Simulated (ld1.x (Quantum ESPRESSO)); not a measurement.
## How hard is this La RRKJ potential?

* Element: La
* Generator: ld1.x (Quantum ESPRESSO) 7.5
* Type: norm-conserving RRKJ (Kleinman–Bylander form)
* Functional: LDA (PZ)
* Relativity: scalar-relativistic
* Frozen core: [Kr] 4d10
* Valence charge: 11
* Reference configuration: 4f1 5s2 5p6 5d0 6s2 6p0
* Partial waves: 5s (bound): rc 2.15 bohr; 5p (bound): rc 2.35 bohr; 5d (bound, empty): rc 4.20 bohr; 4f (bound): rc 0.90 bohr
* Local potential: all-electron potential smoothed inside 3.35 bohr (lloc = -1)
* Core correction: none

Occupied shells without a wave of their own: 6s. They enter only through the test configuration that unscreens the potential.

The pseudo-atom Hamiltonian at the reference potential is diagonalised in spherical Bessel functions j_l(qr) that vanish at 20 bohr, with q² up to the cutoff. All-electron valence levels (Ry): 5s -2.6487, 6s -0.2578, 5p -1.4771, 6p -0.0973, 5d -0.1695, 4f -0.0002.

**Question.** How do the lowest levels (Ry) of each channel move with the cutoff, and are there ghosts?

**Answer.**

```
cutoff (Ry)     s #1     s #2     p #1     p #2     d #1     f #1    f #2  Σ f·Δε (mRy)
          8  -2.4356  -0.3170  -1.4522  -0.0947  -0.1691   0.0861  0.1884         693.6
         18  -2.6368  -0.3319  -1.4711  -0.0956  -0.1695   0.0861  0.1884         147.7
         35  -2.6485  -0.3325  -1.4771  -0.0958  -0.1695   0.0861  0.1883          87.3
         55  -2.6487  -0.3325  -1.4772  -0.0958  -0.1695   0.0861  0.1882          86.5
         80  -2.6487  -0.3325  -1.4772  -0.0958  -0.1695   0.0860  0.1879          86.3
        120  -2.6487  -0.3325  -1.4772  -0.0958  -0.1695   0.0858  0.1857          86.1
        200  -2.6487  -0.3325  -1.4772  -0.0958  -0.1695   0.0125  0.0880          12.8
        350  -2.6487  -0.3325  -1.4772  -0.0958  -0.1695  -0.0003  0.0878           0.0
        400  -2.6487  -0.3325  -1.4772  -0.0958  -0.1695  -0.0003  0.0878           0.0
```

Result: no extra level below or beside the all-electron valence levels (s, p, d, f tested); 10 mRy is reached at 230 Ry and 1 mRy at 260 Ry.

The potential misses its own reference levels by up to 1.0 eV, so it is not fit for use. No test is counted, since the test run did not reproduce the reference configuration.

Run time: the run behind this took 8.7 s of wall time on one thread (processor not recorded).
